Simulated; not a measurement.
`OBC(F)Cl` + H₂ → `BC(F)Cl` + H₂O at 500 K and 1 bar (hydrogenolysis of a B–O bond).

Isolated molecules relaxed with PBE0-D4/def2-TZVP; ΔE leaves out vibrations. CBS: MP2 limit from def2 TZ/QZ plus the TZ coupled-cluster correction, frozen cores. This one scheme is used for every species. One conformer a species, not always the lowest. Close contacts that the SMILES don't draw, and that count in the energies: Cl···B 2.15 Å in `BC(F)Cl`.

```json
{"species": "`OBC(F)Cl`", "CCSD(T)/CBS energy (Eh)": "-699.43644", "H − E (kJ/mol)": "166.4", "S (J/(mol·K))": "370.1"}
{"species": "H₂", "CCSD(T)/CBS energy (Eh)": "-1.17544", "H − E (kJ/mol)": "41.0", "S (J/(mol·K))": "145.5"}
{"species": "`BC(F)Cl`", "CCSD(T)/CBS energy (Eh)": "-624.18653", "H − E (kJ/mol)": "141.5", "S (J/(mol·K))": "334.8"}
{"species": "H₂O", "CCSD(T)/CBS energy (Eh)": "-76.37941", "H − E (kJ/mol)": "73.2", "S (J/(mol·K))": "206.3"}
```

H − E and S are ideal-gas, rigid-rotor, harmonic terms from PBE0-D4/def2-TZVP, for one conformer and one mirror image of each species. For small species the MP2-based limit differs from directly extrapolated CCSD(T) by up to some mEh (0.8 for H₂); such offsets cancel only in part. 1 Eh = 2625.50 kJ/mol, R = 8.31446 J/(mol·K).

Question: By hand: ΔE, ΔH, ΔS and ΔG.

Answer: ΔE = (-624.18653) + (-76.37941) − (-699.43644) − (-1.17544) = 0.04594 Eh = 120.6 kJ/mol. Δ(H − E) = 141.5 + 73.2 − 166.4 − 41.0 = 7.3, so ΔH = 127.9 kJ/mol. ΔS = 334.8 + 206.3 − 370.1 − 145.5 = 25.5 J/(mol·K). ΔG = 127.9 − 500 × (25.5)/1000 = 115.2 kJ/mol.

Question: By hand: the equilibrium constant, and the temperature at which ΔG would vanish if ΔH and ΔS stayed fixed.

Answer: log₁₀ K = −ΔG/(RT ln 10) = -12.0. ΔG = 0 at ΔH/ΔS = 5016 K, far beyond where these terms or the molecules hold.

ΔH outweighs TΔS. A doubt of 5 kJ/mol in ΔE shifts log₁₀ K by 0.5 here. Other conformers and mirror images would add mixing entropy, several J/(mol·K) or more a flexible species. These are equilibria of isolated gas molecules and say nothing of rates. Largest T1 diagnostic: 0.013 (customary marks: 0.02 for closed shells, 0.045 for open ones).

Wall times of runs on species here (2 to 8 atoms): PBE0-D4/def2-TZVP relaxation (4 runs), 0.15 to 39 s each; PBE0-D4/def2-TZVP vibrational analysis (4 runs), 0.15 s to 2.3 min each. They ran on 2 threads of Arm Neoverse V1 (where recorded). Some hosts were shared, so the times are rough. The program was a development build.
